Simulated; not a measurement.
Po XXXII, 53 electrons, occupied as [Kr] 4d10 4f6.75 5d0.25 (fractional occupations, a model configuration).

All-electron calculation, scalar-relativistic Kohn-Sham, PBE, spin-unpolarised, spherical densities, finite nucleus; Fermi nuclear charge, rms radius 5.5628 fm. Program: a radial shooting solver on a logarithmic mesh with Libxc functionals.

Energy parts (eV):
part                       energy
total                  -590478.86
kinetic                 673334.27
electron-nucleus      -1419767.85
Hartree                 165744.22
exchange-correlation     -9789.51

Orbitals (lengths in bohr, moments of r in powers of bohr; <r^-3> diverges for s and p1/2):
| orbital | occ. | eigenvalue (eV) | <r^-3> |
|---|---|---|---|
| 1s | 2 | -94286.33 | - |
| 2s | 2 | -17897.00 | - |
| 2p | 6 | -15430.21 | 32570 |
| 3s | 2 | -5146.219 | - |
| 3p | 6 | -4442.575 | 7677 |
| 3d | 10 | -3748.676 | 917.1 |
| 4s | 2 | -1940.637 | - |
| 4p | 6 | -1699.433 | 2123 |
| 4d | 10 | -1432.440 | 237.3 |
| 4f | 6.75 | -1150.428 | 54.88 |
| 5s | 0 | -981.9272 | - |
| 5p | 0 | -886.8964 | 743.3 |
| 5d | 0.25 | -775.9397 | 83.42 |
| 5f | 0 | -661.5581 | 19.20 |
| 6d | 0 | -496.0416 | 42.19 |

The highest occupied level is 5d at -775.94 eV. The configuration is held as typed, so some empty levels lie below it. The electron density at the nucleus is 3.484e+06 e/bohr^3 (large components only). The density falls to 0.001 e/bohr^3 at r = 1.35 bohr. Summed over all electrons, <r^2> = 4.754 bohr^2, which gives a Langevin (diamagnetic) susceptibility term of -3.76 x 10^-6 cm^3/mol.

Timing: the run behind this took 0.12 s on one thread (processor not recorded).
